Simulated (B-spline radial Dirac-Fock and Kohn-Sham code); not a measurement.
Characteristic X-ray lines: Pa⁶⁺

System: protactinium as Pa⁶⁺ in the configuration [Xe] 4f14 5d10 6s2 6p5.

Input file task.json (cfg lists n, l and occupation; rrms is the nuclear radius in fm):

```json
{"items": [{
  "Z": 91,
  "q": 6,
  "cfg": [[1, 0, 2], [2, 0, 2], [2, 1, 6], [3, 0, 2], [3, 1, 6], [3, 2, 10], [4, 0, 2], [4, 1, 6], [4, 2, 10], [4, 3, 14], [5, 0, 2], [5, 1, 6], [5, 2, 10], [6, 0, 2], [6, 1, 5]],
  "A": 231,
  "rrms": 5.6995,
  "do": ["binding"]
}]}
```

Run with: `python xray_run.py task.json out`

These are calculated numbers from a radial atomic solver; the model is Dirac-Fock (average of configuration) total-energy differences with a finite nucleus, the Breit interaction including its frequency dependence, and self-energy and vacuum-polarisation corrections. A line energy is the difference of two single-hole energies; the list is a selection of electric-dipole transitions between resolved j subshells. Electron correlation is not included.

```tsv
line	energy (keV)	wavelength (Å)
Kβ2'	111.581	0.11112
Kβ2''	111.364	0.11133
Kβ1	108.412	0.11436
Kβ3	107.581	0.11525
Kα1	95.862	0.12934
Kα2	92.280	0.13436
Lγ6	20.216	0.61329
Lγ3	20.102	0.61677
Lγ2	19.885	0.62351
Lγ1	19.561	0.63382
Lγ5	18.921	0.65527
Lβ3	16.933	0.73221
```
